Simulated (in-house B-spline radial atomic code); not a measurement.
Inner levels of bohrium as electrons are removed. A shift is the extra binding of the orbital against the neutral atom ([Rn] 5f14 6d5 7s2). Computed with a B-spline radial code for spherical atoms: non-relativistic Hartree-Fock, average of the configuration, point nuclei.

For ions that NIST doesn't list, the configuration is carried over from the isoelectronic series.

This level leaves out relativity, spin-orbit splitting included, which matters for heavy ions.

| ion | configuration | shift of 1s (eV) | radius of 1s (bohr) | Σ<r²> (bohr²) | change of density at nucleus (bohr⁻³) |
| --- | --- | --- | --- | --- | --- |
| Bh100+ | [He] 2s2 2p3 | 12554.4 | 0.014089 | 0.016567 | -22752.7 |
| Bh101+ | [He] 2s2 2p2 | 13212.7 | 0.014084 | 0.013692 | -21808.9 |
| Bh102+ | [He] 2s2 2p1 | ? | ? | ? | ? |
| Bh103+ | [He] 2s2 | 14541.3 | 0.014072 | 0.008078 | -19898.1 |
| Bh104+ | [He] 2s1 | ? | ? | ? | ? |
| Bh105+ | 1s2 | 15683.7 | 0.014068 | 0.00052799 | -113527 |
| Bh106+ | 1s1 | 17499 | 0.014019 | 0.00026203 | -498615 |

Fill in the row of Bh102+.

shift of 1s (eV): 13875; radius of 1s (bohr): 0.014078; Σ<r²> (bohr²): 0.010862; change of density at nucleus (bohr⁻³): -20857.3.

Fill in the row of Bh104+.

shift of 1s (eV): 15111.2; radius of 1s (bohr): 0.014071; Σ<r²> (bohr²): 0.004283; change of density at nucleus (bohr⁻³): -66439.3.

Time and hardware: 8 timed runs behind this took 0.01 to 0.12 s of wall time each (median 0.02 s), on one thread (processor not recorded).
